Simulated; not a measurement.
Reactions of BCl2GeH5Si (`ClB(Cl)[SiH2][GeH3]`).

Gas-phase electronic energies from the program, PBE0-D4/def2-TZVP geometries. CCSD(T)/CBS adds triple-zeta CCSD(T) − MP2 to the extrapolated MP2 energy (def2 sets, frozen cores). This one scheme is used for every species. Functionals use def2-TZVPP. B3LYP here is the variant with VWN-RPA as its local correlation; programs differ in this. For Ge, Se outer-core shells are correlated without core-valence functions, which leaves a few kJ/mol of doubt a bond. Scalar relativity is left out up to krypton. One conformer a species, not always the lowest.

```json
{"reaction": "`ClB(Cl)[SiH2][GeH3]` + `[SiH3][SiH2][GeH3]` → `[SiH3][SiH2][GeH2][SiH2][GeH3]` + `ClBCl`", "B3LYP-D4 (kJ/mol)": "-40", "B2PLYP (kJ/mol)": "-37", "ωB97M-V (kJ/mol)": "-41", "CCSD(T)/CBS(def2) (kJ/mol)": "-42"}
{"reaction": "`ClB(Cl)[SiH2][GeH3]` + `BO` → `BO[SiH2][GeH3]` + `ClBCl`", "B3LYP-D4 (kJ/mol)": "-84", "B2PLYP (kJ/mol)": "-90", "ωB97M-V (kJ/mol)": "-87", "CCSD(T)/CBS(def2) (kJ/mol)": "-84"}
{"reaction": "`ClB(Cl)[SiH2][GeH3]` + `CCN` → `CCB(Cl)Cl` + `N[SiH2][GeH3]`", "B3LYP-D4 (kJ/mol)": "-125", "B2PLYP (kJ/mol)": "-130", "ωB97M-V (kJ/mol)": "-134", "CCSD(T)/CBS(def2) (kJ/mol)": "-129"}
{"reaction": "`ClB(Cl)[SiH2][GeH3]` + `[SiH3][SeH]` → `[SiH3][Se][GeH3]` + `[SiH3]B(Cl)Cl`", "B3LYP-D4 (kJ/mol)": "-36", "B2PLYP (kJ/mol)": "-39", "ωB97M-V (kJ/mol)": "-38", "CCSD(T)/CBS(def2) (kJ/mol)": "-37"}
{"reaction": "`ClB(Cl)[SiH2][GeH3]` + `[SiH3][GeH2][GeH2][SiH2][GeH3]` → `[SiH3][GeH2][GeH2][SiH2][SiH2][GeH3]` + `Cl[B](Cl)[GeH3]`", "B3LYP-D4 (kJ/mol)": "6", "B2PLYP (kJ/mol)": "9", "ωB97M-V (kJ/mol)": "5", "CCSD(T)/CBS(def2) (kJ/mol)": "3"}
{"reaction": "`ClB(Cl)[SiH2][GeH3]` + `CCCCl` → `ClC[SiH2][GeH3]` + `CCB(Cl)Cl`", "B3LYP-D4 (kJ/mol)": "-35", "B2PLYP (kJ/mol)": "-36", "ωB97M-V (kJ/mol)": "-43", "CCSD(T)/CBS(def2) (kJ/mol)": "-36"}
{"reaction": "`ClB(Cl)[SiH2][GeH3]` + `Cl[SiH2]Cl` → `Cl[SiH](Cl)[GeH3]` + `[SiH3]B(Cl)Cl`", "B3LYP-D4 (kJ/mol)": "8", "B2PLYP (kJ/mol)": "10", "ωB97M-V (kJ/mol)": "9", "CCSD(T)/CBS(def2) (kJ/mol)": "11"}
```

Largest T1 diagnostic: 0.014, for `BO`.

Wall-clock times of runs on species here (4 to 20 atoms): PBE0-D4/def2-TZVPP single point (19 runs), 0.65 to 7 s each on 2 to 6 threads, plus one NVIDIA H100 GPU for 4 of the runs; B97M-V/def2-TZVPP single point (16 runs), 2.5 to 14 s each on 2 to 6 threads, plus one NVIDIA H100 GPU for 3 of the runs; PBE0-D4/def2-TZVP relaxation (19 runs), 3.9 to 39 s each on 2 to 6 threads, plus one NVIDIA H100 GPU for 4 of the runs; PBE0-D4/def2-TZVP vibrational analysis (13 runs), 13 s to 3.3 min each on 2 to 4 threads. They ran on various AMD EPYC, Arm Neoverse and Intel Xeon processors (where recorded). Some hosts and some GPUs were shared, so the times are rough. The program was a development build.
